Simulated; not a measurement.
Starting geometry of a relaxation: [SnH3]+ (intended: SMILES [SnH3+]), bond Sn1-H4 stretched by 0.9 A.

```xyz
4

Sn     0.0318     0.1536     0.1587
H      0.7126    -0.3144     1.6805
H     -0.3716     1.8202    -0.1315
H     -0.3727    -1.6595    -1.7077
```
Charge +1, spin multiplicity 1.

Q: Does this structure survive relaxation with PBE/def2-TZVP with def2 ECPs, restricted, and what comes out?

A: After 7 energy evaluations the energy has fallen by 47.4 kcal/mol and the intended bonds are there. Against the start: Newly counted as bonds: Sn1–H4 (2.63 → 1.70 Å). The end point (D3h): minimum.

Final geometry:
```xyz
4

Sn     0.0000     0.0000     0.0000
H      0.6658    -0.4601     1.4971
H     -0.4002     1.6287    -0.2889
H     -0.2655    -1.1687    -1.2082
```

Bonds are judged by distance (1.2 times the sum of covalent radii, 1.32 for bridging hydrogen, 1.5 where pieces are held stiffly; atoms across a flat four-ring of two O, N, S or halogen bridges, and doubly bridged s-block atoms, are not joined).
